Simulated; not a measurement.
Born–Oppenheimer molecular dynamics of C$_{2}$H$_{6}$BN (10 atoms, charge 0, multiplicity 1). It starts at the highest image of a converged band. Of that band: Neighbouring images differ by up to 2.0 eV, so the band resolves the path poorly. A vibrational analysis at the climbing image gives one clearly imaginary mode, 1872i cm⁻¹: a first-order saddle point.

All numbers below come from RKS B3LYP-D4/6-31G.

* ensemble: NVE (velocity Verlet)
* time step: 0.5 fs
* steps asked: 200
* starting velocities drawn for: 300 K
* seed: 10094

Frames 1 fs apart, positions in Å, forces in eV/Å.

Velocities at 50.0 fs (Å/ps):

```
B -3.31 3.60 9.01
C 1.46 2.31 -4.82
N 4.77 -3.23 -6.46
C 1.07 -7.57 -4.90
H -0.38 32.48 6.82
H -44.54 -21.79 -19.09
H 22.55 13.98 -0.94
H -1.14 -31.44 -2.49
H 1.56 79.40 83.02
H -39.12 -3.73 41.58
```

```xyz
10
Properties=species:S:1:pos:R:3:forces:R:3 time_fs=50.0 energy_less_start_eV=-1.039 T=1294
B 0.940 0.839 -0.208 -2.99 -2.47 -2.50
C -0.542 1.113 -0.232 2.65 0.09 1.51
N -0.980 -0.260 0.388 -0.34 1.26 -0.91
C 0.549 -0.875 -0.105 -0.12 2.22 2.40
H 2.020 0.929 -0.658 0.48 1.28 0.05
H -1.260 1.905 -0.352 -0.47 0.14 0.36
H -1.741 -0.291 1.111 1.80 0.12 0.75
H 1.258 -1.165 0.668 -0.77 -1.45 0.41
H -1.426 -0.761 -0.323 -1.75 -1.06 -1.87
H 0.080 -1.578 -0.808 1.51 -0.13 -0.19
10
Properties=species:S:1:pos:R:3:forces:R:3 time_fs=51.0 energy_less_start_eV=-0.683 T=966
B 0.935 0.842 -0.200 -2.49 -2.32 -2.69
C -0.539 1.115 -0.236 1.96 0.40 1.45
N -0.975 -0.262 0.382 2.59 4.06 3.24
C 0.550 -0.882 -0.109 -0.04 2.38 2.87
H 2.021 0.968 -0.651 0.23 1.16 0.17
H -1.306 1.883 -0.369 0.11 -0.19 0.40
H -1.710 -0.277 1.114 1.62 0.18 1.27
H 1.253 -1.203 0.668 -0.91 -1.25 0.26
H -1.436 -0.691 -0.255 -4.50 -3.97 -6.28
H 0.048 -1.582 -0.768 1.43 -0.44 -0.70
10
Properties=species:S:1:pos:R:3:forces:R:3 time_fs=52.0 energy_less_start_eV=-0.853 T=1128
B 0.928 0.842 -0.195 -1.73 -2.17 -2.84
C -0.535 1.118 -0.239 1.12 0.61 1.42
N -0.968 -0.262 0.378 2.86 3.74 2.75
C 0.551 -0.886 -0.111 0.01 2.40 3.17
H 2.025 1.017 -0.642 -0.14 0.98 0.33
H -1.351 1.860 -0.383 0.70 -0.44 0.42
H -1.664 -0.260 1.130 1.36 0.17 1.67
H 1.239 -1.253 0.669 -1.01 -0.97 0.12
H -1.487 -0.656 -0.243 -4.48 -3.70 -5.95
H 0.029 -1.591 -0.735 1.31 -0.62 -1.10
10
Properties=species:S:1:pos:R:3:forces:R:3 time_fs=53.0 energy_less_start_eV=-1.471 T=1711
B 0.920 0.841 -0.192 -0.85 -2.00 -2.93
C -0.530 1.121 -0.241 0.28 0.62 1.43
N -0.960 -0.260 0.375 -0.28 1.27 -1.39
C 0.552 -0.889 -0.110 -0.03 2.20 3.24
H 2.027 1.076 -0.630 -0.52 0.74 0.48
H -1.389 1.832 -0.392 1.15 -0.53 0.41
H -1.604 -0.243 1.161 1.14 0.06 1.64
H 1.216 -1.312 0.672 -1.02 -0.61 0.03
H -1.579 -0.656 -0.286 -1.09 -1.19 -1.59
H 0.024 -1.606 -0.712 1.22 -0.56 -1.32
10
Properties=species:S:1:pos:R:3:forces:R:3 time_fs=54.0 energy_less_start_eV=-1.685 T=1924
B 0.911 0.837 -0.191 0.02 -1.80 -2.91
C -0.525 1.125 -0.242 -0.46 0.38 1.46
N -0.952 -0.256 0.371 -2.51 -0.01 -3.63
C 0.553 -0.890 -0.106 -0.21 1.74 3.09
H 2.025 1.142 -0.613 -0.83 0.45 0.59
H -1.417 1.800 -0.398 1.40 -0.41 0.35
H -1.534 -0.224 1.207 1.01 -0.12 1.06
H 1.183 -1.377 0.675 -0.96 -0.20 -0.02
H -1.682 -0.667 -0.345 1.37 0.24 1.37
H 0.029 -1.626 -0.701 1.17 -0.26 -1.36
10
Properties=species:S:1:pos:R:3:forces:R:3 time_fs=55.0 energy_less_start_eV=-1.639 T=1883
B 0.902 0.832 -0.194 0.77 -1.57 -2.79
C -0.520 1.129 -0.241 -0.97 -0.06 1.49
N -0.945 -0.253 0.365 -3.29 -0.33 -3.76
C 0.554 -0.890 -0.101 -0.52 1.11 2.78
H 2.015 1.213 -0.591 -1.03 0.14 0.63
H -1.431 1.764 -0.400 1.37 -0.10 0.26
H -1.454 -0.207 1.264 0.95 -0.30 0.09
H 1.141 -1.444 0.679 -0.83 0.23 -0.02
H -1.773 -0.677 -0.392 2.38 0.67 2.60
H 0.046 -1.648 -0.704 1.16 0.21 -1.27
10
Properties=species:S:1:pos:R:3:forces:R:3 time_fs=56.0 energy_less_start_eV=-1.570 T=1818
B 0.893 0.826 -0.198 1.34 -1.29 -2.58
C -0.516 1.132 -0.240 -1.13 -0.60 1.48
N -0.941 -0.249 0.357 -3.34 -0.42 -2.96
C 0.554 -0.889 -0.092 -0.86 0.44 2.36
H 1.995 1.284 -0.563 -1.08 -0.17 0.61
H -1.432 1.727 -0.400 1.05 0.37 0.13
H -1.364 -0.193 1.321 0.82 -0.46 -0.98
H 1.091 -1.509 0.681 -0.66 0.65 0.02
H -1.841 -0.681 -0.415 2.74 0.75 3.02
H 0.075 -1.668 -0.718 1.13 0.72 -1.10
10
Properties=species:S:1:pos:R:3:forces:R:3 time_fs=57.0 energy_less_start_eV=-1.571 T=1819
B 0.886 0.819 -0.205 1.68 -0.97 -2.28
C -0.513 1.136 -0.237 -0.91 -1.16 1.43
N -0.939 -0.246 0.346 -3.08 -0.58 -1.96
C 0.554 -0.887 -0.082 -1.16 -0.15 1.84
H 1.964 1.354 -0.529 -1.00 -0.43 0.53
H -1.424 1.693 -0.398 0.47 0.94 -0.04
H -1.268 -0.183 1.369 0.51 -0.58 -1.86
H 1.034 -1.567 0.684 -0.47 1.00 0.09
H -1.884 -0.677 -0.409 2.90 0.76 3.13
H 0.114 -1.681 -0.743 1.05 1.18 -0.89
10
Properties=species:S:1:pos:R:3:forces:R:3 time_fs=58.0 energy_less_start_eV=-1.690 T=1936
B 0.880 0.810 -0.214 1.80 -0.62 -1.90
C -0.511 1.138 -0.233 -0.47 -1.64 1.32
N -0.939 -0.244 0.335 -2.69 -0.87 -1.08
C 0.553 -0.886 -0.071 -1.37 -0.58 1.26
H 1.924 1.420 -0.489 -0.78 -0.64 0.39
H -1.411 1.669 -0.397 -0.20 1.49 -0.20
H -1.166 -0.178 1.399 0.05 -0.65 -2.40
H 0.973 -1.617 0.688 -0.28 1.25 0.19
H -1.899 -0.666 -0.373 3.01 0.75 3.08
H 0.163 -1.684 -0.777 0.92 1.51 -0.66
10
Properties=species:S:1:pos:R:3:forces:R:3 time_fs=59.0 energy_less_start_eV=-1.972 T=2208
B 0.876 0.801 -0.225 1.74 -0.28 -1.46
C -0.509 1.139 -0.228 -0.16 -1.87 1.10
N -0.941 -0.242 0.322 -2.11 -1.15 -0.30
C 0.550 -0.885 -0.058 -1.46 -0.80 0.61
H 1.877 1.480 -0.447 -0.44 -0.78 0.21
H -1.399 1.658 -0.398 -0.64 1.81 -0.31
H -1.064 -0.180 1.407 -0.49 -0.65 -2.54
H 0.910 -1.654 0.694 -0.09 1.38 0.29
H -1.885 -0.648 -0.307 2.90 0.66 2.78
H 0.221 -1.671 -0.817 0.75 1.68 -0.40
10
Properties=species:S:1:pos:R:3:forces:R:3 time_fs=60.0 energy_less_start_eV=-2.361 T=2577
B 0.874 0.792 -0.237 1.57 0.04 -0.97
C -0.507 1.139 -0.222 -0.29 -1.73 0.74
N -0.944 -0.240 0.309 -0.82 -1.11 0.67
C 0.547 -0.884 -0.045 -1.45 -0.82 -0.09
H 1.826 1.532 -0.402 -0.04 -0.85 0.03
H -1.394 1.665 -0.402 -0.56 1.75 -0.29
H -0.966 -0.188 1.391 -1.01 -0.59 -2.23
H 0.845 -1.678 0.703 0.09 1.37 0.38
H -1.843 -0.624 -0.216 1.98 0.25 1.89
H 0.286 -1.643 -0.861 0.55 1.69 -0.11
10
Properties=species:S:1:pos:R:3:forces:R:3 time_fs=61.0 energy_less_start_eV=-2.532 T=2734
B 0.873 0.783 -0.250 1.31 0.32 -0.47
C -0.505 1.137 -0.216 -0.86 -1.29 0.25
N -0.948 -0.240 0.297 2.40 -0.13 2.20
C 0.542 -0.885 -0.032 -1.34 -0.66 -0.83
H 1.774 1.576 -0.357 0.36 -0.85 -0.14
H -1.394 1.688 -0.408 -0.02 1.32 -0.15
H -0.878 -0.202 1.353 -1.39 -0.44 -1.44
H 0.782 -1.688 0.715 0.27 1.23 0.41
H -1.784 -0.598 -0.107 -1.06 -1.06 -0.05
H 0.356 -1.599 -0.905 0.32 1.55 0.21
```

Of the whole run (100 fs, mean temperature of the second half 1844 K): The conserved energy stayed within 2.1 meV per atom of its start (net change -0.28 meV per atom), so there is no drift, though single steps change it by up to 22 meV in the whole system, a sign of fast motions only just resolved. The system heated up, since it started high on the potential surface and ran downhill. A run of 0.1 ps of so small a system gives no equilibrium averages. The orbitals stay closed-shell, which can raise the energy where a bond breaks towards radicals; this wasn't checked here. Limits of this set-up: no polarisation functions.

Run time: 7.9 min on 1 thread of Intel(R) Xeon(R) Processor @ 2.70GHz (shared host), peak memory 0.12 GiB.
